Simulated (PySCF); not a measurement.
The group X on SiH2(OH)-X is varied. Gas-phase values, no solvent. One relaxed conformer stands for each flexible species; it need not be the lowest. Strings in code marks are SMILES.

All values below come from B3LYP-D3(BJ)/def2-TZVP // PBE0-D4/def2-TZVP (PySCF 2.14.0). B3LYP has the VWN-RPA correlation part, as in Gaussian. Delta-SCF ions had no search for a lower state. 

A: X = isopropyl
B: X = boryl (`B[SiH2]O`)
C: X = mercapto (`O[SiH2]S` (H–O–Si–S torsion -52°, O–Si–S–H torsion -65°))
D: X = dimethylamino
E: X = selanyl (`O[SiH2][SeH]` (H–O–Si–Se torsion 47°, O–Si–Se–H torsion -98°))
F: X = thioformyl (`O[SiH2]C=S` (H–O–Si–C torsion 0°, O–Si–C–S torsion 0°))

**Question.** Pick the species with the lowest vertical ionisation energy (Delta-SCF).

**Answer.** D (8.56 eV); next is F (9.11 eV).
